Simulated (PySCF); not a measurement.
Telling isomers of C$_{4}$H$_{4}$F$_{2}$O$_{3}$ apart by NMR

Theory: GFN2-xTB structure, B3LYP/pcJ-1 coupling constants (spin–dipole term left out of most H,H and C,H couplings), σ from GIAO-PBE0/pcSseg-1, in PySCF 2.14 (one conformer, equivalent nuclei averaged, non-relativistic, isolated molecule).

Chemical shifts δ = σref − σ; ¹H (σref 31.72), ¹³C (σref 186.93) vs TMS, all at this level. Multiplet labels drop J under 1 Hz and among equivalent protons, and merge close values. Unscaled 3J(H,H) run several per cent high. Vicinal couplings that depend on rotamer populations or ring flexing (ring, CH–CH, X–H and H–F types) are those of the one conformer. One-bond C–F couplings are unscaled and too large by tens of Hz. Acid and N–H amide carbonyl carbons lie up to 10 ppm further downfield in solution (hydrogen bonding). Shifts are as computed. Against solution values, carbons near 30 ppm lie about +3 ppm off and those near 130 ppm about +5 ppm. Of 1211 compounds with measured shifts, 218 miss one by over three times the rms of a fit or turn the order of signals round; such compounds aren't used in these exercises. OH and NH positions are gas-phase values without hydrogen bonding to other molecules.

(1) Tabulate the signals of `O=C1OC[C@H](C(F)F)O1`, `C=C(OC(F)F)C(=O)O` and their relative energies.

(2) What is the quickest way to tell O=C1OC[C@H](C(F)F)O1 from C=C(OC(F)F)C(=O)O?

Results:

(1) 
```tsv
SMILES	carbon types	δC	δH	E rel. (kcal/mol)
O=C1OC[C@H](C(F)F)O1	1×C 2×CH 1×CH2	158.0, 119.5, 77.0, 64.0	6.37 (dd, 1H), 4.91 (m, 1H), 4.62 (m, 1H), 4.56 (m, 1H)	0.0
C=C(OC(F)F)C(=O)O	2×C 1×CH 1×CH2	167.9, 154.0, 122.1, 119.0	7.83 (t, 1H), 6.35 (br s, 1H), 6.24 (d, 1H), 5.97 (d, 1H)	13.7
```

Energies are electronic energies at PBE0/pcSseg-1 on these geometries, without zero-point or thermal terms, each for the one conformer computed, which needn't be the lowest.

(2) Both give the same number of carbon signals, but DEPT or the intensities differ. The first has an sp3 CH2 bonded to O at 64.0 ppm, the second a β carbon of a C=C–C=O unit (CH2) at 119.0 ppm. Their most deshielded carbons lie at 158.0 and 167.9 ppm. In the proton spectra the most deshielded non-exchanging signals are 6.37 (dd, J = 64.9, 58.3 Hz, 1H) and 7.83 (t, J = 86.5 Hz, 1H).

Wall times with 13 atoms in the input: PBE0/pcSseg-1 NMR shielding (2 runs), 25 to 28 s each; B3LYP/pcJ-1 indirect spin-spin coupling (2 runs), 53 to 80 s each. They ran on one thread of Arm Neoverse V1 or Intel Xeon Platinum 8488C. This isn't a like-for-like benchmark. The hosts were shared, so the times are rough.
